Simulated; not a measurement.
## Ligand exchange: C2H5Cl + GeH2(GeH3)Cl → C2H6 + Ge2H4Cl2

Species: C2H5Cl (chloroethane) `CCCl`, singlet; GeH2(GeH3)Cl, singlet; C2H6 (ethane) `CC`, singlet; Ge2H4Cl2 `[Cl][GeH2][GeH2][Cl]`, singlet. The partners trade Cl for H: C–Cl and Ge–H bonds give way to C–H and Ge–Cl.

Shapes, held fixed at every level: PBE0-D4/def2-TZVP. Flexible molecules stand in one conformer, not always the lowest. Programs: an electronic-structure code. The zero-point and thermal change to 298 K, harmonic and unscaled (PBE0-D4/def2-TZVP), is +7.1 kJ/mol.

```csv
level,kind,ΔH(298 K) (kJ/mol),less CCSD(T)/def2-TZVPP,core time (sum over the molecules)
PBE-D4/def2-TZVPP,GGA,-111.7,+3.0,21 s
BHLYP-D4/def2-TZVPP,global hybrid,-122.4,-7.7,30 s
PBE0-D4/def2-TZVPP,global hybrid,-115.2,-0.5,31 s
B2PLYP/def2-TZVPP,double hybrid,-117.0,-2.3,48 s
MP2/def2-SVP,perturbation theory,-119.0,-4.3,–
CCSD(T)/def2-SVP,coupled cluster or CI,-114.7,0.0,55 s
CCSD/def2-TZVPP,coupled cluster or CI,-116.1,-1.4,–
CCSD(T)/def2-TZVPP,coupled cluster or CI,-114.7,0.0,20 min
```

The highest level, CCSD(T)/def2-TZVPP, gives ΔH(298 K) = -114.7 kJ/mol; the levels span -122.4 to -111.7. The column of differences is taken from that level and isn't an error. No measured value is set beside it here. Relativity is left out for Ge. Outer-core shells of Ge are correlated, in sets that cover them unevenly. Core time is wall time times threads, on shared x86 and Arm servers, and rough.

Time and hardware: 28 timed runs behind this (inputs of 8 atoms) needed 0.5 s to 3.2 min of wall time each (median 3.7 s), on 2 to 4 threads of Arm Neoverse V1 or Arm Neoverse V2 (where recorded). Some hosts were shared with other jobs. The program was a development build.
